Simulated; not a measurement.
Reaction (formal exchange of groups at the Si–O bond): `C[SiH2]O[SiH3]` + `CCC(=N)N` → `C[SiH2]C(=N)N` + `CCO[SiH3]`

Gas-phase electronic energies from the program, PBE0-D4/def2-TZVP geometries. CBS: MP2 limit from def2 TZ/QZ plus the TZ coupled-cluster correction, frozen cores. This one scheme is used for every species. One conformer a species, not always the lowest.

```csv
species,CCSD(T)/CBS(def2) energy (Eh)
`C[SiH2]O[SiH3]`,-696.28988
`CCC(=N)N`,-228.37740
`C[SiH2]C(=N)N`,-479.39980
`CCO[SiH3]`,-445.19614
```

(1) Work out ΔE.

Largest T1 diagnostic among the species: 0.013.

Results:

(1) ΔE = (-479.39980) + (-445.19614) − (-696.28988) − (-228.37740) = 0.07134 Eh = +44.8 kcal/mol.

From PBE to PBE0 (25 % exact exchange), in def2-TZVPP and without D4, ΔE moves by +2.9 kcal/mol. In def2-TZVPP, CCSD(T) changes the Hartree–Fock value by −3.8 kcal/mol (the triples alone add −0.9 kcal/mol) and MP2 changes it by −2.0 kcal/mol.

Wall times of runs on species here: PBE0-D4/def2-TZVP vibrational analysis (2 runs), 2 to 6.1 min each. They ran on 2 to 4 threads of Arm Neoverse V1 (where recorded). Some shared hosts; development build.
